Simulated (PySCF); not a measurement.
Ga(H)(F)2(NH3) (F₂GaH₄N), SMILES N.[F][GaH][F] (of its parts, which are bonded in the computed structure), neutral, multiplicity 1. Atoms are numbered in the order given.

```xyz
8

Ga     0.2612     0.3453     0.0000
H      0.5185     1.8775     0.0000
F      0.5657    -0.6142     1.4642
F      0.5657    -0.6142    -1.4642
N     -1.7821    -0.1124     0.0000
H     -2.4638     0.6467     0.0000
H     -1.9293    -0.6934     0.8287
H     -1.9293    -0.6934    -0.8287
```
Charge 0, spin multiplicity 1.

Geometry optimised at ωB97X-D3(BJ)/def2-SVP.

The numbers are results of r2SCAN/def2-TZVP (PySCF), not measurements.

ESP charges are fitted to the potential on shells at 1.4 to 2.0 van der Waals radii. Atomic charges (e):

```
atom    IAO  meta-Löwdin  ESP fit  Löwdin
----  -----  -----------  -------  ------
Ga1    1.04         0.87     0.91   -0.02
H2    -0.17        -0.10    -0.23   -0.10
F3    -0.58        -0.55    -0.47   -0.17
F4    -0.58        -0.55    -0.47   -0.17
N5    -0.63        -0.49    -0.89   -0.10
H6     0.30         0.26     0.37    0.17
H7     0.31         0.27     0.38    0.19
H8     0.31         0.27     0.38    0.19
```
